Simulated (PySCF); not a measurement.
## Sm(ox) at several levels of theory

Computed with PySCF 2.14.0 (density fitting, no spin-orbit coupling) at the geometry relaxed with PBE0:

```xyz
7
Sm(ox) (singlet in the valence; each metal's 4f electrons, 6 of them, lie in its core potential, out of spins and levels)
Sm    0.0000    0.0000   -0.8306
O     1.3080    0.0000    0.9508
O    -1.3080    0.0000    0.9508
C     0.7910    0.0000    2.1649
C    -0.7910    0.0000    2.1649
O     1.4060    0.0000    3.1959
O    -1.4060    0.0000    3.1959
```

```tsv
level	basis	state	HOMO (eV)	gap (eV)	charge on Sm1 (e)	population of f-type functions on Sm1 (polarisation alone where 4f lies in the core)	dipole about the centre of mass (D)	largest force component (eV/Å)
PBE0	Sm lcecp-0-SVP with ECP52, O def2-SVP, C def2-SVP	singlet	–	–	1.05	0.04	14.69	0.01
B3LYP	the same	singlet	–	–	1.00	0.03	14.36	0.31
PBE0	Sm lcecp-0-TZVP with ECP52, O def2-TZVP, C def2-TZVP	singlet	–	–	1.24	0.05	15.43	0.33
```

In the lcecp rows the 4f levels are missing from HOMO and gap, and the state counts the valence alone.

Charges are Mulliken's, which hang on the basis. The relaxation used the grid (50, 194), these runs (75, 302) or, all-electron (x2c bases, spin-free X2C Hamiltonian), (99, 590).

**Question.** What does TPSS with Sm lcecp-0-SVP with ECP52, O def2-SVP, C def2-SVP give here?

**Answer.** state singlet, charge on Sm1 (e) 0.95, population of f-type functions on Sm1 (polarisation alone where 4f lies in the core) 0.03, dipole about the centre of mass (D) 13.77, largest force component (eV/Å) 1.03. Time: 10 s on 2 threads of Arm Neoverse V1 (shared host), from an already converged density.

An lcecp potential fixes the number of 4f electrons, so in runs with it no electron can move into or out of that shell.
